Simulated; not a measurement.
Input (RPA@PBE/def2-TZVPP):

Input:
```yaml
crystal:
  periodic: [false, false, false]
  atoms:
    - {symbol: Au, position_ang: [-0.00000000, -0.00000000, -0.39734904]}
    - {symbol: Cl, position_ang: [0.00000000, 0.00000000, 1.84650434]}
basis:
  gaussian:
    orbitals: def2-TZVPP
hamiltonian:
  xc: pbe
total_charge: 1
magnetization: {spin_polarized: true, initial_magnetization: 1}
correlation: {method: rpa, electrons: outside_noble_gas}
```

Output:

```
Functional definition: PBE
integrals: 0.06 GiB planned
647 factors; integrals over basis functions are off by at most 9.0e-4 eV
mean field: 0.26 GiB planned
mean field evaluation 1: about -16197.6695 eV, gradient 3.8e1 eV
mean field evaluation 2: about -16197.6669 eV, gradient 3.8e1 eV
mean field evaluation 4: about -16197.9088 eV, gradient 2.9e1 eV
mean field evaluation 8: about -16202.6021 eV, gradient 1.4e0 eV
mean field evaluation 16: about -16202.6105 eV, gradient 5.6e-4 eV
mean field evaluation 32: about -16202.0177 eV, gradient 1.6e-6 eV
mean field evaluation 64: about -16202.0953 eV, gradient 1.5e0 eV
mean field evaluation 96: about -16202.5215 eV, gradient 8.8e-1 eV
mean field evaluation 128: about -16200.6740 eV, gradient 4.9e0 eV
mean field evaluation 160: about -16177.8612 eV, gradient 3.9e1 eV
mean field evaluation 192: about -16202.6105 eV, gradient 4.5e-6 eV
mean field -16202.61052580 eV, -595.4349542994 hartree, gradient 4.5e-6 eV, S^2 0.753173; 12 other end points of the search recorded, 0 dependent functions left out
9 core orbitals not correlated
reference -16161.77184922 eV, -593.9341606163 hartree; 9, 8 occupied and 80, 81 virtual orbitals, 647 factors
Total energy: -16183.14183612 eV, -594.7194931500 hartree
```

The spin state was set by rule; other spins were not relaxed.
